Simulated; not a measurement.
`CNBCN` + H₂ → `BNC` + CH₃NH₂  (hydrogenolysis of a B–C bond)

Isolated molecules relaxed with PBE0-D4/def2-TZVP; ΔE leaves out vibrations. CCSD(T)/CBS is the MP2 limit (def2-TZVPP, def2-QZVPP) plus CCSD(T) − MP2 in def2-TZVPP, frozen cores. This one scheme is used for every species. One conformer a species, not always the lowest.

`CNBCN`:

Cartesian coordinates in Å:
```
C 0.385 2.333 -0.640
N 0.511 1.041 -0.008
B -0.173 -0.120 -0.341
C 0.139 -1.481 0.392
N -1.017 -2.370 0.462
H -0.375 2.274 -1.418
H 0.084 3.105 0.076
H 1.325 2.651 -1.104
H 1.190 1.015 0.739
H -0.990 -0.060 -1.219
H 0.906 -1.979 -0.221
H 0.622 -1.298 1.369
H -1.797 -1.911 0.912
H -0.810 -3.201 1.001
```

H₂:

```xyz
2

H    -0.254    0.055    0.267
H     0.254   -0.055   -0.267
```

`BNC`:

Cartesian coordinates in Å:
```
B 0.019 0.451 -1.334
N 0.483 -0.124 -0.165
C -0.243 -0.278 1.074
H -1.100 0.880 -1.365
H 0.749 0.504 -2.281
H 1.424 -0.485 -0.135
H -1.243 0.136 0.953
H -0.338 -1.332 1.355
H 0.250 0.249 1.897
```

CH₃NH₂:

Z-matrix (Å, degrees):
```
C
N 1 1.453
H 1 1.092 2 109.4
H 1 1.100 2 115.4 3 -121.6
H 1 1.092 2 109.4 3 116.8
H 2 1.012 1 110.6 3 62.6
H 2 1.012 1 110.6 3 -179.3
```

Problem. Is it downhill or uphill in electronic energy at CCSD(T)/CBS, and by how much? (Best estimate.)

Solution. The program gave: Downhill: ΔE = -0.31 eV.

Problem. What do these levels give: MP2/def2-TZVPP, HF/def2-QZVPP, SCS-MP2/def2-QZVPP, HF/CBS(def2), MP2/CBS(def2), CCSD/CBS(def2)? (Estimate.)

Solution. The program gave: MP2/def2-TZVPP -0.29, HF/def2-QZVPP -0.56, SCS-MP2/def2-QZVPP -0.35, HF/CBS(def2) -0.56, MP2/CBS(def2) -0.28, CCSD/CBS(def2) -0.35 eV.

Largest T1 diagnostic among the species: 0.012.

The D4 term adds +0.09 eV with B3LYP and +0.05 eV with PBE0; it sums over pairs of atoms, weighted by their polarisabilities, and B3LYP, whose exchange is more repulsive, gets the larger term. In def2-TZVPP, CCSD(T) changes the Hartree–Fock value by +0.23 eV (the triples alone add +0.04 eV) and MP2 changes it by +0.27 eV.

B3LYP here is the variant with VWN-RPA as its local correlation; programs differ in this.

Wall-clock times of runs on species here (2 to 14 atoms): CCSD(T)/def2-QZVPP single point, 0.15 s on 2 threads; PBE0-D4/def2-TZVPP single point (4 runs), 0.05 to 2.2 s each on 2 to 4 threads; PBE0-D4/def2-TZVP relaxation (4 runs), 0.15 to 26 s each on 2 to 4 threads; MP2/def2-QZVPP single point (3 runs), 4.6 to 24 s each on 2 to 4 threads; CCSD(T)/def2-TZVPP single point (4 runs), 0.1 s to 3.3 min each on 2 to 4 threads; PBE0-D4/def2-TZVP vibrational analysis (3 runs), 0.15 to 28 s each on 2 to 4 threads. The processor was Arm Neoverse V2 (where recorded). Some hosts were shared with other jobs. The program was a development build.
